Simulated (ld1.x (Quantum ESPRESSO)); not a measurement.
**How hard is this polonium TM semilocal potential?**

ld1.x (Quantum ESPRESSO) 7.5 input, shortened:

```
&input
   title='Po', zed=84., rel=1, dft='PW91', iswitch=3,
   config='[Xe] 4f14 5d10 6s1.75 6p4.25'
 /
 &inputp
   pseudotype=1, tm=.true., lloc=0,
   nlcc=.false.
 /
3
5P  2  1   6.00   0.00  1.45  1.45  0.0
5D  3  2  10.00   0.00  1.05  1.05  0.0
6S  1  0   1.75   0.00  1.50  1.50  0.0
 &test
   configts(1)='5p6 5d10 6s1.75 6p4.25'
 /
```

Occupied shells without a wave of their own: 6p. They enter only through the test configuration that unscreens the potential.

The pseudo-atom Hamiltonian at the reference potential is diagonalised in spherical Bessel functions j_l(qr) that vanish at 20 bohr, with q² up to the cutoff. All-electron valence levels (Ry): 5p -7.8398, 6p -0.4291, 5d -2.4742, 6s -1.2669.

How do the lowest levels (Ry) of each channel move with the cutoff, and are there ghosts?

| cutoff (Ry) | p #1 | p #2 | d #1 | d #2 | s #1 | Σ f·Δε (mRy) |
| --- | --- | --- | --- | --- | --- | --- |
| 8 | -4.5159 | -0.1224 | -0.3930 | 0.0511 | -1.1265 | 42595.6 |
| 12 | -6.0980 | -0.2205 | -0.9022 | 0.0466 | -1.1432 | 27564.5 |
| 21 | -7.5499 | -0.3905 | -1.8349 | 0.0425 | -1.1918 | 8719.1 |
| 30 | -7.8130 | -0.4733 | -2.2495 | 0.0408 | -1.2450 | 2548.9 |
| 45 | -7.8285 | -0.4962 | -2.4587 | 0.0399 | -1.2580 | 243.5 |
| 55 | -7.8332 | -0.4965 | -2.4714 | 0.0398 | -1.2617 | 81.0 |
| 70 | -7.8388 | -0.4969 | -2.4719 | 0.0398 | -1.2648 | 35.3 |
| 100 | -7.8396 | -0.4975 | -2.4738 | 0.0398 | -1.2658 | 6.6 |
| 120 | -7.8398 | -0.4976 | -2.4740 | 0.0398 | -1.2664 | 3.0 |
| 180 | -7.8398 | -0.4976 | -2.4741 | 0.0398 | -1.2668 | 0.4 |
| 230 | -7.8398 | -0.4976 | -2.4741 | 0.0398 | -1.2669 | 0.3 |
| 400 | -7.8398 | -0.4976 | -2.4741 | 0.0398 | -1.2669 | 0.0 |

Result: no extra level below or beside the all-electron valence levels (p, d, s tested); the semilocal form is local in each channel, so this says nothing of the separable form that plane-wave codes build from it; 10 mRy is reached at 100 Ry and 1 mRy at 180 Ry.

The potential misses its own reference levels by up to 0.9 eV. Its largest configuration-test error is -8393 meV.

The run behind this took 8.3 s on one thread (processor not recorded).
